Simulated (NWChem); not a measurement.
System: BH$_{3}$SF$_{2}$; SMILES of its parts FBF.S

NWChem printed, in part:

```
             Northwest Computational Chemistry Package (NWChem) 7.3.0
             --------------------------------------------------------

 CS  symmetry detected

                             Geometry "geometry" -> ""
                             -------------------------

 Output coordinates in angstroms (scale by  1.889725989 to convert to a.u.)

  No.       Tag          Charge          X              Y              Z
 ---- ---------------- ---------- -------------- -------------- --------------
    1 B                    5.0000     0.49645528    -1.14609408     0.00000000
    2 H                    1.0000     1.69060105    -1.01726827     0.00000000
    3 F                    9.0000    -0.16957516    -1.32348799     1.12825088
    4 F                    9.0000    -0.16957516    -1.32348799    -1.12825088
    5 S                   16.0000     0.03952952     1.71837422     0.00000000
    6 H                    1.0000    -0.87649839     1.53826749     0.97490870
    7 H                    1.0000    -0.87649839     1.53826749    -0.97490870

 Effective nuclear repulsion energy (a.u.)     146.3041109562

      Symmetry information
      --------------------

 Group name             Cs
 Group number              2
 Group order               2
 No. of unique centers     5

                                 NWChem DFT Module
                                 -----------------

 Summary of "ao basis" -> "ao basis" (spherical)
 ------------------------------------------------------------------------------
       Tag                 Description            Shells   Functions and Types
 ---------------- ------------------------------  ------  ---------------------
 B                           3-21g                   5        9   3s2p
 H                           3-21g                   2        2   2s
 F                           3-21g                   5        9   3s2p
 S                           3-21g                   7       13   4s3p

      Symmetry analysis of basis
      --------------------------

        a'         30
        a"         16

            General Information
            -------------------
          SCF calculation type: DFT
          Wavefunction type:  closed shell.
          No. of atoms     :     7
          No. of electrons :    42
           Alpha electrons :    21
            Beta electrons :    21
          Charge           :     0
          Spin multiplicity:     1
          Use of symmetry is: on ; symmetry adaption is: on
          Maximum number of iterations: 150
          AO basis - number of functions:    46
                     number of shells:    28
          Convergence on energy requested:  1.00D-06
          Convergence on density requested:  1.00D-05
          Convergence on gradient requested:  5.00D-04

              XC Information
              --------------
                  TPSS metaGGA Exchange Functional  1.000
             TPSS03 metaGGA Correlation Functional  1.000

             Grid Information
             ----------------
          Grid used for XC integration:  medium
          Radial quadrature: Mura-Knowles
          Angular quadrature: Lebedev.
          Tag              B.-S. Rad. Rad. Pts. Rad. Cut. Ang. Pts.
          ---              ---------- --------- --------- ---------
          B                   0.85       49           9.0       434
          H                   0.35       45          10.0       434
          F                   0.50       49           9.0       434
          S                   1.00       88           9.0       590
          Grid pruning is: on
          Number of quadrature shells:   276
          Spatial weights used:  Erf1

      Superposition of Atomic Density Guess
      -------------------------------------

 Sum of atomic energies:        -619.13546085

      Non-variational initial energy
      ------------------------------

 Total energy =    -619.891830
 1-e energy   =   -1149.372229
 2-e energy   =     383.176288
 HOMO         =      -0.315337
 LUMO         =       0.115673

      Symmetry analysis of molecular orbitals - initial
      -------------------------------------------------

  Numbering of irreducible representations:

     1 a'          2 a"

  Orbital symmetries:

     1 a'          2 a'          3 a"          4 a'          5 a'
     6 a"          7 a'          8 a'          9 a'         10 a"
    11 a'         12 a'         13 a"         14 a'         15 a'
    16 a"         17 a"         18 a"         19 a'         20 a'
    21 a'         22 a"         23 a'         24 a'         25 a'
    26 a"         27 a'         28 a'         29 a'         30 a"
    31 a'

     ---------------------------------------------
      Total Density - Mulliken Population Analysis
     ---------------------------------------------

    Atom       Charge   Shell Charges
 -----------   ------   -------------------------------------------------------
    1 B    5     3.97   1.99  0.41  0.75  0.47  0.35
    2 H    1     1.06   0.43  0.63
    3 F    9     9.51   1.99  0.45  2.59  1.50  2.99
    4 F    9     9.51   1.99  0.45  2.59  1.50  2.99
    5 S   16    16.46   2.00  1.96  5.89  1.01  2.47  0.91  2.22
    6 H    1     0.74   0.34  0.39
    7 H    1     0.74   0.34  0.39

   convergence    iter        energy       DeltaE   RMS-Dens  Diis-err
 ---------------- ----- ----------------- --------- --------- ---------
 d= 0,ls=0.0,diis     1   -621.3590642915 -7.68D+02  3.24D-02  7.95D-01
 d= 0,ls=0.0,diis     2   -621.3099525003  4.91D-02  1.60D-02  1.82D+00
 d= 0,ls=0.0,diis     3   -621.4674475275 -1.57D-01  3.20D-03  2.83D-02
 d= 0,ls=0.0,diis     4   -621.4692977046 -1.85D-03  1.50D-03  2.46D-03
 d= 0,ls=0.0,diis     5   -621.4696895603 -3.92D-04  3.96D-04  3.67D-04
  Resetting Diis
 d= 0,ls=0.0,diis     6   -621.4697452289 -5.57D-05  3.99D-05  1.34D-06
 d= 0,ls=0.0,diis     7   -621.4697454596 -2.31D-07  1.30D-05  7.70D-08
 d= 0,ls=0.0,diis     8   -621.4697454630 -3.43D-09  5.52D-06  8.11D-08

[...]
```

Level: TPSS/3-21G. All runs use the structure optimised with PBE0/def2-SVP.

### Question
Reconstruct the input file.

### Answer
One answer among several that fit: the input that was run:
```
start job
memory heap 200 mb stack 900 mb global 1100 mb
geometry units angstroms noautoz
  B     -0.001749    -1.108133     0.547868
  H      0.031487    -0.924233     1.734315
  F      1.107556    -1.317742    -0.140256
  F     -1.148080    -1.314521    -0.077719
  S     -0.017706     1.732146    -0.040793
  H      0.930150     1.510428    -0.975893
  H     -1.018821     1.509329    -0.918355
end
basis spherical
  B library 3-21g
  H library 3-21g
  F library 3-21g
  S library 3-21g
end
dft
  xc xtpss03 ctpss03
  iterations 150
  mulliken
end
task dft energy
```
